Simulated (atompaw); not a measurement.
Scattering properties, PAW (atompaw) potential for protactinium (Pa)

Pa (Z = 91), PAW, made with atompaw 4.2.0.5 (LDA (PW92), scalar-relativistic). Core [Xe] 4f14 5d10, reference 5f2 6s2 6p6 6d1 7s0 7p0 (charge +2). Waves: 6s (bound): rc 2.55 bohr; 7s (bound, empty): rc 3.00 bohr; 6p (bound): rc 3.00 bohr; 7p (bound, empty): rc 3.00 bohr; 6d (bound): rc 2.80 bohr; 6d channel at -0.3 Ry: rc 3.00 bohr; 5f (bound): rc 3.00 bohr; 5f channel at 2.5 Ry: rc 3.00 bohr. Local part: bessel scheme, radius 2.95 bohr. Core correction: smooth core density matched at 2.80 bohr. Augmentation charge: sinc compensation charge, radius 3.00 bohr; PAW radius 3.00 bohr; waves and projectors: custom rrkj gramschmidtortho.

The phase is arctan(r·u′/u) with u = r·R(r), unwrapped; energies in Ry, scanned from -6 to 5 Ry. A pole is an energy at which the radial function vanishes at the test radius. The pseudo phase is shifted by a multiple of π to meet the all-electron one at the reference energy, and phase errors are pseudo minus all-electron; the curves can meet again beyond the range given. Levels narrower than the energy grid can be missing from the lists of poles.

Question: For each channel, where are the poles, and over which energies does the pseudopotential scatter like the atom?

Answer:

```tsv
channel	radius (bohr)	reference energy (Ry)	poles, all-electron	poles, pseudo	unbroken range about the reference energy with phases within 0.05 rad	phase error 1 Ry above the reference energy (rad)
s	3.01	-1.09	-4.25, 1.68	-4.25, 1.39	below 2.2	-0.012
p	3.01	-0.74	-2.33, 3.46	-2.33, 2.74	below 0.3	-0.042
d	3.01	-1.04	-0.02	-0.02	the whole range	-0.000
f	3.01	-1.13	-0.99, 3.08	-0.95, 3.19	-1.2 to -1.0	+0.174
```

Phases in the f channel:

| E (Ry) | all-electron | pseudo |
| --- | --- | --- |
| -6.00 | 1.429 | 1.449 |
| -5.52 | 1.422 | 1.445 |
| -5.04 | 1.414 | 1.439 |
| -4.56 | 1.405 | 1.433 |
| -4.08 | 1.393 | 1.425 |
| -3.60 | 1.379 | 1.416 |
| -3.12 | 1.361 | 1.404 |
| -2.64 | 1.336 | 1.387 |
| -2.16 | 1.296 | 1.360 |
| -1.68 | 1.205 | 1.294 |
| -1.20 | -0.320 | -0.174 |
| -0.72 | -1.761 | -1.679 |
| -0.24 | -1.922 | -1.771 |
| 0.24 | -2.165 | -1.864 |
| 0.72 | -2.923 | -2.071 |
| 1.20 | -4.073 | -3.135 |
| 1.68 | -4.444 | -4.352 |
| 2.16 | -4.585 | -4.579 |
| 2.64 | -4.663 | -4.662 |
| 3.12 | -4.717 | -4.707 |
| 3.60 | -4.763 | -4.737 |
| 4.08 | -4.809 | -4.759 |
| 4.56 | -4.867 | -4.777 |

The atompaw run behind this took 14 s of wall time on one thread (processor not recorded).
